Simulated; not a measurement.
All-electron atom: I2+ in [Kr] 4d10 5s2 5p3. Method: Dirac Kohn-Sham, SOGGA, spin-unpolarised, spherical densities, point nucleus; open shells fill j = l - 1/2 first; computed with a radial shooting solver on a logarithmic mesh with Libxc functionals.

Normalised radial functions P(r) = r R(r) (large component), r in bohr:

r           6s1/2
0.00174    0.0175
0.002745   0.0252
0.00433    0.0349
0.006832   0.0455
0.01078    0.0533
0.01701    0.0501
0.02683    0.0243
0.04234   -0.0292
0.0668    -0.0825
0.1054    -0.0601
0.1663     0.0681
0.2623     0.1189
0.4139    -0.0837
0.6531    -0.1724
1.03       0.1600
1.626      0.2894
2.565     -0.2016
4.047     -0.5745
6.385     -0.2936
10.07     -0.0354

6s1/2 (empty): eigenvalue -10.733 eV, 5 radial nodes at r = 0.0338, 0.134, 0.357, 0.858, 2.21 bohr, <r> = 4.37 bohr, 90 % of the charge inside 6.19 bohr.

Cost: the run behind this took 0.18 s (wall time) on one thread (processor not recorded).
